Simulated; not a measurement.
Results of a calculation; reference values are marked as such.
Task: These are the eigenvalues of the occupied orbitals of an atom or ion with whole-number occupations (eV). Level of theory: non-relativistic Kohn-Sham, PBE, spin-polarised, spherical densities, point nucleus (a radial shooting solver on a logarithmic mesh with Libxc functionals).

| orbital | eigenvalue |
|---|---|
| 1s up | -105302.7 |
| 1s down | -105302.6 |
| 2s up | -20421.48 |
| 2s down | -20414.66 |
| 2p up | -19848.71 |
| 2p down | -19843.44 |
| 3s up | -6989.801 |
| 3s down | -6986.084 |
| 3p up | -6718.894 |
| 3p down | -6715.327 |
| 3d up | -6220.531 |
| 3d down | -6215.456 |
| 4s up | -3298.478 |
| 4s down | -3285.588 |
| 4p up | -3173.688 |
| 4p down | -3160.581 |
| 4d up | -2950.439 |
| 4d down | -2936.830 |

Which element is it, and in what charge state? The configuration may be excited. Open shells, if any, are filled with parallel spins first.

Result: Z = 93, neptunium, charge +51: Np51+ in [Kr] 4d6. The list shows which subshells hold electrons but not how many an open one holds; the 1s level, -3869.8 hartree, gives Z - s = 88.0 by -(Z - s)^2/2, which with screening narrows Z to a few neighbours, and the depths of the outer levels then fix element, charge and occupations together.

Run time: the run behind this took 0.17 s (wall time) on one thread (processor not recorded).
